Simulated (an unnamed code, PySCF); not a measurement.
Pair of molecules: HF (SMILES F) (first 2 atoms) with CHF3 (SMILES FC(F)F); geometry from B3LYP-D3(BJ)/def2-TZVP, rigid monomers moved along the line of their centres of mass till H2···F3 is 3.65 Å.
(charge 0, multiplicity 1):
```xyz
7

F      0.25024     0.23257    -0.14423
H     -0.02466     0.91422     0.42293
F     -0.24386     1.08354     4.06256
C      0.14042    -0.09163     4.62735
F     -0.89946    -0.57476     5.31064
F      1.13421     0.17109     5.47876
H      0.45858    -0.78484     3.85007
```

Interaction energies are E(AB) − E(A) − E(B) at the monomers' geometry in the complex; basis-set methods are counterpoise corrected.

Correlated levels freeze the cores. CBS: X⁻³ extrapolation of the correlation energy, Hartree–Fock from the larger set.

Programs: the unnamed code with Gaussian orbitals; PySCF for the dispersion terms. Each number belongs to the level named beside it.

PBE/def2-TZVPPD gives -0.53 kcal/mol for the interaction energy.

### Question
Where do these levels fall relative to PBE: PBE-D3(BJ)/def2-TZVPPD, r2SCAN/def2-TZVPPD, B3LYP/def2-TZVPPD, wB97M-V/def2-TZVPPD, MP2/CBS(aug-cc-pVDZ, aug-cc-pVTZ), MP2/CBS(aug-cc-pVDZ, aug-cc-pVTZ) + ΔCCSD(T)/aug-cc-pVDZ.

### Answer
PBE-D3(BJ)/def2-TZVPPD -0.10; r2SCAN/def2-TZVPPD 0.01; B3LYP/def2-TZVPPD 0.09; wB97M-V/def2-TZVPPD -0.07; MP2/CBS(aug-cc-pVDZ, aug-cc-pVTZ) -0.06; MP2/CBS(aug-cc-pVDZ, aug-cc-pVTZ) + ΔCCSD(T)/aug-cc-pVDZ -0.07 kcal/mol. 2 of 6 lie above PBE; the widest gap is to PBE-D3(BJ)/def2-TZVPPD.
